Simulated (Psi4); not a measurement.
Here is a job for Psi4.
```
memory 2 GB

molecule {
-1 1
C     1.34206891   -0.30342750   -0.00661096
C     0.14876589    0.55092354   -0.00453656
N    -1.30721820   -0.07433856    0.00884616
H     1.32777328   -0.97632740    0.89192972
H     1.31633528   -0.98796197   -0.89606266
H     0.10851373    1.19267402   -0.89918986
H     0.11990906    1.20426517    0.88213160
H    -1.32833243   -0.69336521    0.82186557
H    -1.33868028   -0.70389088   -0.79571234
}

set {
  basis cc-pvtz
  freeze_core true
}

energy('mp2')
print_variables()
```

**Question.** What does this run give for the nuclear repulsion energy, total energy, number of basis functions, MP2 correlation energy?

**Answer.** 
The nuclear repulsion energy is 74.5428 Eh and the total energy is -134.202423 Ha. The number of basis functions comes out as 174. The MP2 correlation energy is -0.5960 Eh.

A gas-phase anion may not be bound at this level; its values then depend on the basis.
